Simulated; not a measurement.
All-electron atom: Th in [Rn] 6d2 7s0.5 7p1.5 (fractional occupations, a model configuration). All-electron calculation, Dirac Kohn-Sham, PBE, spin-unpolarised, spherical densities, finite nucleus; open shells fill j = l - 1/2 first; Fermi nuclear charge, rms radius 5.7848 fm. Program: a radial shooting solver on a logarithmic mesh with Libxc functionals.

X-ray form factor f0, the Fourier transform of the density (f0(0) = 90):

sin(theta)/lambda (1/angstrom),f0 (electrons)
0.05,87.969
0.1,83.776
0.15,79.343
0.2,75.013
0.25,70.855
0.3,66.966
0.4,60.124
0.5,54.303
0.6,49.203
0.8,40.789
1,34.402
1.25,28.272
1.5,23.462
2,17.169

Time and hardware: the calculation behind this needed 0.27 s of wall time on one thread (processor not recorded).
